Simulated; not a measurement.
The numbers below are computed, except where a source is named.
The mendelevium ion Md94+, 7 electrons, occupied as [He] 2s2 2p3 (the NIST ground configuration). Code: a radial shooting solver on a logarithmic mesh with Libxc functionals. Model: scalar-relativistic Kohn-Sham, PBE, spin-unpolarised, spherical densities, point nucleus.

Radial electron density D(r) = 4 pi r^2 rho(r):

r (bohr)   D(r) (e/bohr)
0.0006843          23.21
0.0008425          29.74
0.001046           38.16
0.001287           48.03
0.001598           60.25
0.001967           73.84
0.002442           89.49
0.003006           105.3
0.003731           121.0
0.004593           133.8
0.005656           142.0
0.007019           143.4
0.008642           136.7
0.01073            122.4
0.01321            105.1
0.01639            90.18
0.02018            84.80
0.02504            90.63
0.03083            101.6
0.03827            106.4
0.04712            94.76
0.05848            66.77
0.072              36.24
0.08936            13.60
0.11               3.541
0.1365            0.5257
0.1681           0.04604
0.2086          0.001716

D(r) has 2 maxima, at r = 0.00653, 0.0371 bohr, and minima at 0.0200 bohr, inside which lie 2.10 electrons.

Run time: the calculation behind this took 0.05 s of wall time on one thread (processor not recorded).
